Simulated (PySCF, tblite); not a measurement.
Isomers of C3H12NSi2 (doublet state), one GFN2-xTB conformer each. Single-point energies are computed at B3LYP/pcH-1 (PySCF, gas phase, no added dispersion term), electronic only. GFN2-xTB treats the open shell by occupation alone, and not every SCF solution was tested for stability.

Question: Rank them by B3LYP/pcH-1 energy, lowest first (kJ/mol).
A. `[CH3:1][CH2:2][N:3]([CH3:4])[SiH2:5][SiH2:6]` (doublet state) with C1–C2–N3–C4 -76°, C2–N3–Si5–Si6 45°, N3–Si5–Si6–H 151° and -80°
B. `[CH3:1][CH2:2][Si@@:3]([CH3:4])([NH2:5])[SiH2:6]` (doublet state) with C1–C2–Si3–C4 -177°, C2–Si3–N5–H -165° and 56°, C2–Si3–Si6–H 170° and -57°
C. `[CH2:1][N:2]([CH2:3][CH3:4])[SiH2:5][SiH3:6]` (doublet state) with H–C1–N2–C3 -22° and 178°, C1–N2–C3–C4 -80°, C1–N2–Si5–Si6 -41°
D. `[CH2:1][CH2:2][N:3]([CH3:4])[SiH2:5][SiH3:6]` (doublet state) with H–C1–C2–N3 -93° and 68°, C1–C2–N3–C4 70°, C2–N3–Si5–Si6 78°
E. `[CH3:1][CH:2][Si@@:3]([CH3:4])([NH2:5])[SiH3:6]` (doublet state) with C1–C2–Si3–C4 -154°, C2–Si3–N5–H 69° and -67°

Answer: B (0.0), E (34.6), A (137.8), C (151.8), D (204.3).

As drawn, the lowest has an N–H bond and an Si–C bond, which the highest lacks. Neighbours under 21 kJ/mol apart (CCN(C)[SiH2][SiH2] and [CH2]N(CC)[SiH2][SiH3]) can change places with a better method, another conformer or zero-point energy. GFN2-xTB itself gives, in the same order: 62.7, 120.3, 0.0, 42.5, 103.4. GFN2-xTB puts CCN(C)[SiH2][SiH2] lowest instead; measured from each level's own lowest isomer, the values differ by up to 137.8 kJ/mol (CCN(C)[SiH2][SiH2]: 0.0 against 137.8).

What happens when harmonic zero-point energies from GFN2-xTB frequencies are added?

```csv
SMILES,ZPE (kJ/mol),electronic (kJ/mol),with ZPE (kJ/mol)
CC[Si@@](C)(N)[SiH2],375.1,0.0,0.0
C[CH][Si@@](C)(N)[SiH3],361.0,34.6,20.5
CCN(C)[SiH2][SiH2],367.2,137.8,130.0
[CH2]N(CC)[SiH2][SiH3],354.5,151.8,131.2
[CH2]CN(C)[SiH2][SiH3],351.5,204.3,180.7
```

The zero-point energies span 23.6 kJ/mol. The order is unchanged.

Wall-clock times with 18 atoms in the input: PySCF (5 runs), 79 s to 3 min each. They ran on one thread of various Arm Neoverse and Intel Xeon processors. The times give a sense of scale. The hosts were shared with other jobs.
